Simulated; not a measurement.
`N=[CH][Al]1[CH2][CH2]1` + `BO` → `BOC=N` + `[CH2]1[CH2][AlH]1`  (substitution at a C–Al bond)

Gas-phase electronic energies from the program, PBE0-D4/def2-TZVP geometries. CCSD(T)/CBS adds triple-zeta CCSD(T) − MP2 to the extrapolated MP2 energy (def2 sets, frozen cores). This one scheme is used for every species. DFT in def2-TZVPP. B3LYP here is the variant with VWN-RPA as its local correlation; programs differ in this. One conformer a species, not always the lowest.

`N=[CH][Al]1[CH2][CH2]1`:

```xyz
11

N    -0.191   -2.872    0.933
C    -0.860   -2.065    0.209
Al   -0.306   -0.195   -0.124
C     0.940    1.221    0.133
C    -0.317    1.595   -0.768
H     0.654   -2.437    1.310
H    -1.778   -2.483   -0.221
H     1.894    1.253   -0.392
H     1.010    1.781    1.064
H    -0.078    1.844   -1.801
H    -0.967    2.357   -0.342
```

`BO`:

Z-matrix (Å, degrees):
```
B
O 1 1.348
H 1 1.196 2 116.8
H 1 1.202 2 120.7 3 -180.0
H 2 0.961 1 113.5 3 180.0
```

`BOC=N`:

Z-matrix (Å, degrees):
```
B
O 1 1.362
H 1 1.193 2 120.2
H 1 1.193 2 115.5 3 -177.4
C 2 1.355 1 123.2 3 -10.7
N 5 1.252 2 121.9 1 -39.5
H 5 1.092 2 110.8 1 142.8
H 6 1.016 5 110.5 2 -178.8
```

`[CH2]1[CH2][AlH]1`:

Z-matrix (Å, degrees):
```
C
Al 1 1.905
C 1 1.585 2 65.4
H 1 1.089 2 122.0 3 -104.9
H 1 1.089 2 122.1 3 104.9
H 2 1.574 1 155.4 3 180.0
H 3 1.089 1 114.7 2 115.6
H 3 1.089 1 114.7 2 -115.6
```

```csv
level,ΔE (kJ/mol)
PBE0,12.4
B3LYP,13.8
```

(1) What does CCSD(T)/CBS give? (An estimate is asked.)

Largest T1 diagnostic among the species: 0.015.

Answers

(1) Computed: +20.4 kJ/mol. The listed levels differ from it by -8.0, -6.6 kJ/mol.

From BLYP to BHLYP (50 % exact exchange), in def2-TZVPP and without D4, ΔE moves by −10.0 kJ/mol. Leaving LDA and LC-ωPBE aside and taking each functional with its dispersion term where it has one, the values, not all of them listed here, spread over 13.3 kJ/mol, from B97M-V to BLYP-D4. LDA lies −15.0 kJ/mol from PBE without D4.

CCSD(T)/CBS has its own doubt, a few kJ/mol and more with outer-core shells, so smaller differences from it don't rank the levels.

Wall times of runs on species here (5 to 11 atoms): BLYP-D4/def2-TZVPP single point (4 runs), 0.65 to 1.8 s each; LC-wPBE/def2-TZVPP single point (3 runs), 2.1 s each; PBE0-D4/def2-TZVPP single point (4 runs), 0.65 to 2.5 s each; PBE0-D4/def2-TZVP relaxation (4 runs), 3.9 to 24 s each; CCSD(T)/def2-TZVPP single point (4 runs), 2.5 s to 1.7 min each; PBE0-D4/def2-TZVP vibrational analysis (4 runs), 13 s to 1.7 min each. They ran on 2 to 4 threads of Arm Neoverse V1 (where recorded). Some hosts were shared, and the program was a development build.
